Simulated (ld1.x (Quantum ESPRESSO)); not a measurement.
# Sb: ultrasoft pseudisation with LDA (PZ), scalar-relativistic reference atom.

Sb, ultrasoft, made with ld1.x (Quantum ESPRESSO) 7.5 (LDA (PZ), scalar-relativistic). Core [Kr] 4d10, reference 5s2 5p2.75 (charge +0.25). Waves: 5s (bound): rcut 1.50, rcutus 1.75 bohr; 5s channel at 0.65 Ry: rcut 1.50, rcutus 1.75 bohr; 5p (bound): rcut 2.05, rcutus 2.25 bohr; 5p channel at 4.1 Ry: rcut 2.05, rcutus 2.25 bohr; 5d channel at 0.5 Ry: rcut 1.45, rcutus 1.80 bohr; 5d channel at 3 Ry: rcut 1.45, rcutus 1.80 bohr. Local part: all-electron potential smoothed inside 2.20 bohr (lloc = -1). Core correction: Bessel-smoothed model core inside 1.40 bohr. Augmentation charge: built from norm-conserving waves at rcut, not smoothed further.

Task: Is the overlap operator S = 1 + Σ q|β⟩⟨β| positive definite (Bessel basis up to 400 Ry)?

Result: Yes: its lowest eigenvalue is 0.10 (d channel).

Its largest configuration-test error is +0.8 meV (5s2 5p3). Test run stopped at test 3 of 9 (negative rho).

A Bessel basis up to 400 Ry misses an occupied level by 0.31 Ry, so cutoffs and ghosts were not judged.

Time and hardware: the run behind this took 2.9 s of wall time on one thread (processor not recorded).
